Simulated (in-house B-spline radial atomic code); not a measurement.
# Removing one electron from the nobelium ion No⁶⁶⁺

Closed shell [Ar] 3d10 4s2 4p6. Computed with a B-spline radial code for spherical atoms: Koopmans values of Dirac-Hartree-Fock plus a diagonal self-energy, in second order or with its direct term screened (direct RPA, with the hole-particle interaction, or full time-dependent Hartree-Fock), linearised in energy; no-pair Dirac-Coulomb Hamiltonian, finite nucleus. Shifts add to the Koopmans value (the ΔSCF shift is orbital relaxation alone); the final value takes TDHF screening with Breit and QED.

Command:
```bash
python run_mb.py task.json out
```
Settings (nuclear radius in fm, box in bohr, cutoff in hartree):
```
basis_form          2
Z                   102
core_configuration  [Ar] 3d10 4s2 4p6
rms_radius          5.89892
mass_number         259
speed_of_light      137.036
box_radius          2.097
lmax                7
intervals           55
virtual_cutoff      41616.0
```

Time taken, with all properties: 33 s on 1 thread of Arm Neoverse V1, with other jobs on the host.

Energies in eV:

| subshell | Koopmans | ΔSCF shift | second order | direct RPA | hole-particle | TDHF | Breit + QED | final |
| --- | --- | --- | --- | --- | --- | --- | --- | --- |
| 4p3/2 | 4858.52 | -0.701 | ? | ? | ? | ? | ? | ? |

What does the self-energy do to 4p3/2?

It shifts the removal energy by 2.004 eV in second order, 1.629 with direct RPA, 1.759 with the hole-particle term and 1.823 with TDHF screening (quasi-particle weight 0.996); Breit and QED add -6.320 eV. The final value is 4854.02 eV, against 4850 ± 40 eV (NIST, tabulated theory).
